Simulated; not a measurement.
Task: The table gives one normalised radial function P(r) = r R(r) of Pu1.2+ in [Rn] 5f6 7s(up 0.8, down 0) (r in bohr). Method: scalar-relativistic Kohn-Sham, r2SCAN, spin-polarised, spherical densities, finite nucleus; open shells are filled with parallel spins first (spin-orbit coupling, left out, can overturn this in heavy ions); meta-GGA in the generalised Kohn-Sham scheme; Fermi nuclear charge, rms radius 5.8948 fm; computed with a radial shooting solver on a logarithmic mesh with Libxc functionals.

r         P
0.003058   0.1210
0.004942   0.1311
0.007922   0.1108
0.0128     0.0353
0.02053   -0.0935
0.03291   -0.1938
0.05318   -0.0843
0.08526    0.2182
0.1378     0.1432
0.2209    -0.3582
0.357      0.0627
0.5723     0.5147
0.9249    -0.5648
1.483     -0.9524
2.396     -0.3369
3.842     -0.0310
6.209     -0.0004
9.954     0.0000

Which n and l does it have? It may be an empty orbital.

Result: n = 6, l = 0: the number of nodes gives n - l - 1 = 5, the rise at small r (about r^(l+1), flatter next to the nucleus through relativity) gives l, and the extent must fit the shell. The curve is that of 6s down; the table hardly tells the two spins apart. 6s down: eigenvalue -54.966 eV, 5 radial nodes at r = 0.0148, 0.0611, 0.157, 0.345, 0.748 bohr, <r> = 1.44 bohr, 90 % of the charge inside 2.06 bohr.

Time and hardware: the calculation behind this took 0.32 s of wall time on one thread (processor not recorded).
